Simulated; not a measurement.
Input file for the program: R-wB97M-V/def2-TZVPP on BH5S (SMILES B.S), atoms moved off the minimum.

Input:
```yaml
crystal:
  periodic: [false, false, false]
  atoms:
    - {symbol: B, position_ang: [-1.20507140, -0.73197504, 0.13995539]}
    - {symbol: H, position_ang: [-1.16017570, -1.28721887, 1.02208901]}
    - {symbol: H, position_ang: [-1.88845919, 0.19250390, -0.24717592]}
    - {symbol: H, position_ang: [-1.15494566, -1.33598062, -0.95032009]}
    - {symbol: S, position_ang: [0.51214633, 0.26988375, -0.10928092]}
    - {symbol: H, position_ang: [1.52019435, -0.62592058, -0.05174733]}
    - {symbol: H, position_ang: [0.59236036, 0.64247650, -1.12533088]}
basis:
  gaussian:
    orbitals: def2-TZVPP
hamiltonian:
  xc: {name: wB97M-V}
scf: {lower_state_search: off}
output: {forces: true}
```

It printed:

```
WARN dft: RAYON_NUM_THREADS=2 ignored (pool sized by the plan → 2); use --threads N
Functional definition: wB97M-V
these checks for a lower state are left out or cut short: stability, starts, cluster_reference, orbital_swaps, neighbouring_geometries, increment
integrals: 0.06 GiB planned
755 factors; their error is unknown
integrals: 0.10 GiB planned
195 factors; integrals over basis functions are off by at most 1.8e-5 eV
mean field: 0.60 GiB planned
mean field evaluation 1: about -11587.5334 eV, gradient 2.4e1 eV
mean field evaluation 2: about -11588.9260 eV, gradient 1.3e1 eV
mean field evaluation 4: about -11589.4107 eV, gradient 4.3e-1 eV
mean field evaluation 8: about -11589.4172 eV, gradient 8.4e-3 eV
mean field evaluation 16: about -11589.4172 eV, gradient 1.1e-5 eV
mean field -11589.41723085 eV, -425.9032276446 hartree, gradient 3.8e-6 eV, S^2 0.000000; 0 other end points of the search recorded, 0 dependent functions left out
the calculation of the forces begins
reference -11589.41727697 eV, -425.9032293395 hartree; 13, 13 occupied and 130, 130 virtual orbitals, 755 factors
Total energy: -11589.41727697 eV, -425.9032293395 hartree
Atom 0 at    -1.205071    -0.731975     0.139955 Å, force    -0.094711     2.462963    -7.271023 eV/Å
Atom 1 at    -1.160176    -1.287219     1.022089 Å, force     0.066911    -2.230232     4.520283 eV/Å
Atom 2 at    -1.888459     0.192504    -0.247176 Å, force    -0.312779     0.030084     1.104171 eV/Å
Atom 3 at    -1.154946    -1.335981    -0.950320 Å, force    -0.057586    -0.357447     0.950691 eV/Å
Atom 4 at     0.512146     0.269884    -0.109281 Å, force    -0.485376    -4.184549    14.153114 eV/Å
Atom 5 at     1.520194    -0.625921    -0.051747 Å, force    -0.145710     0.274023    -0.562632 eV/Å
Atom 6 at     0.592360     0.642477    -1.125331 Å, force     1.029251     4.005158   -12.894604 eV/Å
Dipole moment:     0.708357     0.217629    -0.160263 e Å
Checks for a lower state left out: stability, starts, cluster_reference, orbital_swaps, neighbouring_geometries, increment
```

The run converged.

Cost: around 4 core-seconds (rough).
